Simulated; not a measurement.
Values are calculated unless marked as measured or tabulated.
Species: Rn VI. Configuration: [Xe] 4f14 5d10 6s1 6p(1/2: 2, 3/2: 0) (not the ground configuration). Code: a radial shooting solver on a logarithmic mesh with Libxc functionals. Model: Dirac Kohn-Sham, BLYP, spin-unpolarised, spherical densities, finite nucleus; Fermi nuclear charge, rms radius 5.6915 fm.

Unscreened Slater integrals over Kohn-Sham orbitals (cm^-1). Large and small components are both included. Empty in this configuration: 6p3/2.

integral,value
"F0(6p1/2,6p1/2)",103690
"F0(6p1/2,6s1/2)",108770
"G1(6p1/2,6s1/2)",74742
"F0(6p1/2,5d5/2)",123350
"G3(6p1/2,5d5/2)",17304
"F0(6p1/2,5d3/2)",123990
"G1(6p1/2,5d3/2)",18159
"F0(6p1/2,6p3/2)",98867
"G2(6p1/2,6p3/2)",52682
"F0(6s1/2,6s1/2)",115000
"F0(6s1/2,5d5/2)",133990
"G2(6s1/2,5d5/2)",27155
"F0(6s1/2,5d3/2)",134810
"G2(6s1/2,5d3/2)",24818
"F0(6s1/2,6p3/2)",102960
"G1(6s1/2,6p3/2)",63243
"F0(5d5/2,5d5/2)",183840
"F2(5d5/2,5d5/2)",97403
"F4(5d5/2,5d5/2)",65869
"F0(5d5/2,5d3/2)",186540
"F2(5d5/2,5d3/2)",98714
"G2(5d5/2,5d3/2)",98505
"G4(5d5/2,5d3/2)",66638
"F0(5d5/2,6p3/2)",114490
"F2(5d5/2,6p3/2)",39670
"G1(5d5/2,6p3/2)",13089
"G3(5d5/2,6p3/2)",12285
"F0(5d3/2,5d3/2)",189400
"F2(5d3/2,5d3/2)",100290
"F0(5d3/2,6p3/2)",115010
"F2(5d3/2,6p3/2)",38644
"G1(5d3/2,6p3/2)",11870
"G3(5d3/2,6p3/2)",11420
"F0(6p3/2,6p3/2)",94899
"F2(6p3/2,6p3/2)",52498

Cost: the calculation behind this took 0.12 s of wall time on one thread (processor not recorded).
